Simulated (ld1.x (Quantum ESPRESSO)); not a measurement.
## Building the PAW potential for lanthanum (La) (PBE, scalar-relativistic).

```json
{
  "Element": "La (Z = 57)",
  "Generator": "ld1.x (Quantum ESPRESSO) 7.5",
  "Type": "PAW",
  "Functional": "PBE",
  "Relativity": "scalar-relativistic",
  "Frozen core": "[Kr]",
  "Valence charge": "21",
  "Reference configuration": "4d10 4f0 5s2 5p6 5d1 6s2 6p0",
  "Partial waves": "5s (bound): rcut 2.85, rcutus 3.10 bohr; 6s (bound): rcut 2.85, rcutus 3.10 bohr; 5p (bound): rcut 2.50, rcutus 2.90 bohr; 6p (bound, empty): rcut 2.50, rcutus 2.90 bohr; 4d (bound): rcut 1.00, rcutus 1.35 bohr; 5d (bound): rcut 1.00, rcutus 1.35 bohr; 4f (bound, empty): rcut 0.92, rcutus 0.98 bohr; 4f channel at 0.05 Ry: rcut 0.92, rcutus 0.98 bohr",
  "Local potential": "all-electron potential smoothed inside 1.55 bohr (lloc = -1)",
  "Core correction": "Bessel-smoothed model core inside 1.00 bohr",
  "Augmentation charge": "PSQ, inside the norm-conserving radii"
}
```

**Question.** Is the overlap operator S = 1 + Σ q|β⟩⟨β| positive definite (Bessel basis up to 400 Ry)?

**Answer.** No: its lowest eigenvalue is -0.223, in the p channel, so the generalised eigenproblem breaks down once the basis is large enough.

Its largest configuration-test error is +26 meV (4d10 4f0 5s2 5p6 5d1 6s0 6p0). Test run stopped at test 3 of 7 (negative rho).

The ghost test of this file was not conclusive. Its overlap operator is not positive definite in a basis up to 400 Ry (lowest eigenvalue s -0.07, p -0.22), so the file is unfit for use: the generalised eigenproblem breaks down once the basis is large enough, and its test numbers describe a broken file.

The calculation behind this took 2.5 s (wall time) on one thread (processor not recorded).
